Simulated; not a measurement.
# Molecular dynamics of HF

Input file:

```yaml
accuracy: low
crystal:
  lattice:
    - [5.886765, 0.0, 0.0]
    - [0.0, 5.886765, 0.0]
    - [0.0, 0.0, 5.886765]
  atoms:
    - { symbol: F, position: [0.49183969, 0.15768065, -0.00720922] }
    - { symbol: H, position: [0.50830448, 0.06764943, -0.14431687] }
    - { symbol: F, position: [1.01761005, 0.41068801, 0.29965187] }
    - { symbol: H, position: [1.05390231, 0.3985221, 0.13615372] }
    - { symbol: F, position: [0.17669367, 0.40820252, 0.91518658] }
    - { symbol: H, position: [0.31690831, 0.31911756, 0.93597262] }
    - { symbol: F, position: [0.7025323, 0.47305532, 0.6396478] }
    - { symbol: H, position: [0.78370047, 0.43023791, 0.50875261] }
    - { symbol: F, position: [0.50954702, 0.9794914, 0.6144216] }
    - { symbol: H, position: [0.44056157, 0.85196683, 0.53642966] }
    - { symbol: F, position: [0.34251384, 0.6956098, 0.34856347] }
    - { symbol: H, position: [0.22041168, 0.58814698, 0.36107465] }
basis:
  ecutwfc: 420.0
kpoints:
  mp_grid: { grid: [1, 1, 1] }
hamiltonian:
  xc: pbe
  dispersion: d3bj
scf:
  occupations: { method: fermi_dirac, width: 0.02 }
  lower_state_search: "off"
md:
  timestep: 0.5
  n_steps: 300
  ensemble: nvt_langevin
  temperature: 250.0
  initial_velocities: maxwell_boltzmann
  seed: 674971
  friction: 0.02
```

Run as:

```bash
$ dft run input.yaml --threads 1 --pin off --max-ram 3072MiB --backend cpu --events-out ev --progress --plain --runs-dir out
```

It starts from a partly relaxed structure (largest force component 0.21 eV/Å).

Output, in part (step lines):

```
md step     0: t =     0.00 fs  T =   229.2 K  F+E_penalty+E_count = -4947.37750790 eV  E_kin = 0.355465 eV  (8 SCF iters)
md step     1: t =     0.50 fs  T =   220.6 K  F+E_penalty+E_count = -4947.36658661 eV  E_kin = 0.342209 eV  (7 SCF iters)
md step     2: t =     1.00 fs  T =   216.3 K  F+E_penalty+E_count = -4947.34085126 eV  E_kin = 0.335570 eV  (7 SCF iters)
md step     3: t =     1.50 fs  T =   214.4 K  F+E_penalty+E_count = -4947.30960749 eV  E_kin = 0.332498 eV  (6 SCF iters)
md step     4: t =     2.00 fs  T =   204.7 K  F+E_penalty+E_count = -4947.28370153 eV  E_kin = 0.317567 eV  (6 SCF iters)
md step     5: t =     2.50 fs  T =   194.2 K  F+E_penalty+E_count = -4947.27189003 eV  E_kin = 0.301288 eV  (5 SCF iters)
md step     6: t =     3.00 fs  T =   181.6 K  F+E_penalty+E_count = -4947.27729307 eV  E_kin = 0.281704 eV  (5 SCF iters)
md step     7: t =     3.50 fs  T =   205.9 K  F+E_penalty+E_count = -4947.29243115 eV  E_kin = 0.319345 eV  (5 SCF iters)
[... lines left out ...]
md step   298: t =   149.00 fs  T =   238.8 K  F+E_penalty+E_count = -4946.82738323 eV  E_kin = 0.370427 eV  (5 SCF iters)
md step   299: t =   149.50 fs  T =   235.2 K  F+E_penalty+E_count = -4946.83635834 eV  E_kin = 0.364899 eV  (5 SCF iters)
md step   300: t =   150.00 fs  T =   244.2 K  F+E_penalty+E_count = -4946.86389680 eV  E_kin = 0.378784 eV  (7 SCF iters)
```

The steps, from the saved trajectory:

```csv
time (fs),T (K),potential energy less start (eV)
0.0,229,0.000
5.0,213,0.073
10.0,192,0.121
15.0,162,0.112
20.0,169,0.139
25.0,182,0.159
30.0,217,0.149
35.0,196,0.205
40.0,217,0.199
45.0,320,0.189
50.0,377,0.223
55.0,287,0.304
60.0,338,0.341
65.0,269,0.325
70.0,260,0.341
75.0,241,0.406
80.0,338,0.321
85.0,334,0.281
90.0,296,0.314
95.0,299,0.272
100.0,243,0.347
105.0,254,0.400
110.0,285,0.359
115.0,276,0.376
120.0,273,0.375
125.0,325,0.380
130.0,302,0.415
135.0,231,0.512
140.0,260,0.581
145.0,274,0.524
150.0,244,0.514
```

The run went to its last step. The mean temperature of the second half is 12 % above the set value. A run of 0.15 ps of so small a system gives no equilibrium averages. Limits of this set-up: coarse k mesh, low accuracy level.

Mean squared displacements from the first frame to the last, about the centre of mass: F 0.17 Å², H 0.14 Å².

Last frame:

```xyz
12
Lattice="5.8868 0.0000 0.0000 0.0000 5.8868 0.0000 0.0000 0.0000 5.8868" Properties=species:S:1:pos:R:3
F 3.214 0.951 -0.070
H 3.027 0.399 -0.856
F 5.469 2.761 2.001
H 5.810 2.630 1.164
F 0.941 2.200 5.686
H 1.870 1.860 5.634
F 3.513 2.837 4.262
H 3.812 2.788 3.372
F 2.448 5.692 3.733
H 2.150 4.833 3.280
F 1.760 3.870 2.295
H 0.907 3.541 2.520
```

Time of the run: 2.4 min on 1 thread of Intel(R) Xeon(R) Platinum 8488C (Sapphire Rapids), with other jobs on the host, peak memory 0.39 GiB.
